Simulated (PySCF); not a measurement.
Constitutional and geometric isomers with formula H7FSi3. Gas-phase values, no solvent. One relaxed conformer stands for each flexible species; it need not be the lowest. Strings in code marks are SMILES.

Quantity: electronic energy of isomers of H7FSi3 relative to `F[SiH2][SiH2][SiH3]` (F–Si–Si–Si torsion 53°), in kcal/mol.

Case: `F[SiH]([SiH3])[SiH3]`. Geometry of `[SiH3][SiH]([SiH3])F` (neutral, multiplicity 1, Å):

```xyz
11

F     -0.5676    -2.0075     0.9928
Si    -0.1320    -0.9315    -0.1278
Si    -1.8185     0.6794    -0.3679
Si     1.9191     0.0353     0.4684
H      0.0285    -1.6697    -1.4127
H     -3.1095     0.0560    -0.7630
H     -2.0067     1.4337     0.8995
H     -1.3902     1.6278    -1.4325
H      2.9841    -0.9941     0.6006
H      2.2978     0.9920    -0.6075
H      1.7949     0.7786     1.7500
```

Predict the electronic energy of isomers of H7FSi3 relative to `F[SiH2][SiH2][SiH3]` (F–Si–Si–Si torsion 53°) from PBE/6-31G* // PBE0-D4/def2-TZVP (PySCF).

1.11 kcal/mol.
